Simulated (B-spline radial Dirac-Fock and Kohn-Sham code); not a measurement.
## Form factor and incoherent scattering function of Hs⁷⁴⁺

System: the Hs⁷⁴⁺ ion in the configuration [Ar] 3d10 4s2 4p4 (predicted ground configuration).

Input of the calculation (task.json; shells as n, l, electrons):

```json
{"items": [{
  "Z": 108,
  "q": 74,
  "cfg": [[1, 0, 2], [2, 0, 2], [2, 1, 6], [3, 0, 2], [3, 1, 6], [3, 2, 10], [4, 0, 2], [4, 1, 4]],
  "A": 269,
  "rrms": 5.9666,
  "do": ["scatter"],
  "s": [0.0, 0.05, 0.1, 0.15, 0.2, 0.25, 0.3, 0.35, 0.4, 0.45, 0.5, 0.6, 0.7, 0.8, 0.9, 1.0, 1.1, 1.2, 1.4, 1.6, 1.8, 2.0, 2.5, 3.0, 3.5, 4.0, 5.0, 6.0],
  "pz": [0, 0.1, 0.2, 0.3, 0.4, 0.5, 0.6, 0.8, 1.0, 1.2, 1.4, 1.6, 1.8, 2.0, 2.5, 3.0, 4.0, 5.0, 7.0, 10.0, 15.0, 20.0, 30.0, 40.0, 60.0, 100.0],
  "hv_scatter": [2000, 5000, 8047.8, 10000, 20000, 30000, 100000, 1000000]
}]}
```

Launch: `python xray_run.py task.json out`

These are calculated numbers from an atomic code on a B-spline grid; the model is Dirac-Fock densities. f₀ is the Fourier transform of the spherical electron density, S the Waller-Hartree incoherent function, and s = sin θ/λ. The electron scattering factor follows from the Mott-Bethe formula f_e = 0.023934 Å⁻¹·(Z − f₀)/s².

```tsv
s (Å⁻¹)	f₀	S	f_e (Å)
0	34.000	0.000	–
0.05	33.988	0.013	708.563
0.1	33.951	0.051	177.228
0.15	33.891	0.113	78.833
0.2	33.806	0.201	44.394
0.25	33.698	0.312	28.454
0.3	33.566	0.446	19.794
0.35	33.412	0.602	14.573
0.4	33.236	0.779	11.184
0.45	33.039	0.975	8.860
0.5	32.820	1.191	7.197
0.6	32.326	1.670	5.031
0.7	31.759	2.207	3.724
0.8	31.129	2.787	2.875
0.9	30.443	3.401	2.292
1	29.711	4.038	1.874
1.1	28.943	4.688	1.564
1.2	28.145	5.343	1.327
1.4	26.501	6.645	0.995
1.6	24.840	7.908	0.777
1.8	23.214	9.113	0.626
2	21.659	10.253	0.517
2.5	18.213	12.807	0.344
3	15.424	14.964	0.246
3.5	13.168	16.806	0.185
4	11.302	18.429	0.145
5	8.466	21.241	0.095
6	6.659	23.578	0.067
```

f₀ starts at the number of electrons, 34, and has fallen to half at s ≈ 2.72 Å⁻¹. The sum of ⟨r²⟩ over the electrons is 0.6617 bohr². For an ion f_e diverges as s goes to zero, because of the net charge.
